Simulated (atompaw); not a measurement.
**Building the PAW (atompaw) potential for berkelium (LDA (PW92), scalar-relativistic).**

berkelium, PAW, made with atompaw 4.2.0.5 (LDA (PW92), scalar-relativistic). Core [Rn], reference 5f8 6d0 7s0 7p0 (charge +3). Waves: 7s (bound, empty): rc 2.80 bohr; 7s channel at -0.75 Ry: rc 2.80 bohr; 7p (bound, empty): rc 2.80 bohr; 7p channel at -0.5 Ry: rc 2.75 bohr; 6d (bound, empty): rc 2.30 bohr; 6d channel at -1.05 Ry: rc 2.80 bohr; 5f (bound): rc 2.80 bohr; 5f channel at 1.55 Ry: rc 2.80 bohr. Local part: troulliermartins scheme with l = 4 at 0 Ry, radius 2.50 bohr. Core correction: smooth core density matched at 2.70 bohr. Augmentation charge: besselshape compensation charge, radius 2.15 bohr; PAW radius 2.80 bohr; waves and projectors: custom rrkj vanderbiltortho.

(1) Estimate the cutoffs (Ry, on a coarse ladder) from which the occupation-weighted sum of valence levels, in a spherical-Bessel basis at the reference potential, stays within 10 and 1 mRy of its value at 400 Ry.

(2) Does the potential have ghost states?

(3) Is the overlap operator S = 1 + Σ q|β⟩⟨β| positive definite (Bessel basis up to 400 Ry)?

Answers

(1) 18 Ry and 25 Ry.

(2) Ghost states, extra bound levels that the all-electron valence spectrum of the same l lacks: s at -132.4 eV, p at -55.5 eV. A true bound ghost makes a file unfit for plane-wave use. The logarithmic derivative shows an extra or strongly shifted pseudo pole above the reference energy (p near 0.40 Ry).

(3) Yes: its lowest eigenvalue is 0.50 (s channel).

The atompaw run behind this took 13 s of wall time on one thread (processor not recorded).
